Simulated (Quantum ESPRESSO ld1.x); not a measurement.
All-electron atom: At+ in [Hg] 6p4. All-electron calculation, Dirac Kohn-Sham, PBEsol, spin-unpolarised, spherical densities, point nucleus; open shells fill j = l - 1/2 first. Program: ld1.x of Quantum ESPRESSO 7.5.

Spin-orbit splittings of the eigenvalues, e(l+1/2) - e(l-1/2), with zeta = 2 splitting/(2l+1) and mean radii in bohr:

shell  occ.  splitting (eV)  zeta (eV)  <r> j=l-1/2  <r> j=l+1/2
2p        6            2599       1733      0.05197      0.06127
3p        6           586.0      390.6       0.1560       0.1729
3d       10           123.2      49.28       0.1498       0.1549
4p        6           146.4      97.62       0.3633       0.3984
4d       10           27.30      10.92       0.4001       0.4111
4f       14           6.495      1.856       0.4150       0.4209
5p        6           29.91      19.94       0.8346       0.9206
5d       10           3.925      1.570        1.102        1.139
6p        4           3.343      2.229        2.276        2.573

The calculation behind this needed 0.8 s of wall time on one thread (processor not recorded).
